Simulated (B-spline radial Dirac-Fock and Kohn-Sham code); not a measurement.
## Scattering functions of Tm

System: the Tm atom in the configuration [Xe] 4f12 6s2 6p1 (an excited configuration).

The run's input, task.json:

```json
{"items": [{
  "Z": 69,
  "q": 0,
  "cfg": [[1, 0, 2], [2, 0, 2], [2, 1, 6], [3, 0, 2], [3, 1, 6], [3, 2, 10], [4, 0, 2], [4, 1, 6], [4, 2, 10], [4, 3, 12], [5, 0, 2], [5, 1, 6], [6, 0, 2], [6, 1, 1]],
  "A": 169,
  "rrms": 5.2256,
  "do": ["scatter"],
  "s": [0.0, 0.04, 0.05, 0.06, 0.08, 0.1, 0.13, 0.16, 0.21, 0.27, 0.34, 0.43, 0.54, 0.69, 0.87, 1.1, 1.4, 1.78, 2.25, 2.86, 3.63, 4.6, 5.84],
  "pz": [0, 0.1, 0.2, 0.3, 0.4, 0.5, 0.6, 0.8, 1.0, 1.2, 1.4, 1.6, 1.8, 2.0, 2.5, 3.0, 4.0, 5.0, 7.0, 10.0, 15.0, 20.0, 30.0, 40.0, 60.0, 100.0],
  "hv_scatter": [2000, 17479.3, 20000, 30000, 50000, 200000, 500000, 1000000]
}]}
```

Run with: `python xray_run.py task.json out`

These are calculated numbers from a B-spline atomic structure program; the model is configuration-average Dirac-Fock orbitals. f₀ is the Fourier transform of the spherical electron density, S the Waller-Hartree incoherent function, and s = sin θ/λ.

```csv
s (Å⁻¹),f₀,S
0,69.000,0.000
0.04,67.987,1.344
0.05,67.481,1.942
0.06,66.913,2.565
0.08,65.667,3.797
0.1,64.360,4.953
0.13,62.400,6.561
0.16,60.462,8.101
0.21,57.210,10.604
0.27,53.223,13.438
0.34,48.644,16.501
0.43,43.281,20.108
0.54,37.747,23.909
0.69,31.704,28.230
0.87,26.122,32.676
1.1,21.119,37.561
1.4,17.221,42.944
1.78,14.270,48.139
2.25,11.310,52.435
2.86,8.141,56.132
3.63,5.854,59.338
4.6,4.627,62.075
5.84,3.620,64.331
```

f₀ starts at the number of electrons, 69, and has fallen to half at s ≈ 0.62 Å⁻¹. The sum of ⟨r²⟩ over the electrons is 93.02 bohr². It fixes the forward electron scattering factor, f_e(0) = (a₀/3)Σ⟨r²⟩ = 16.408 Å.
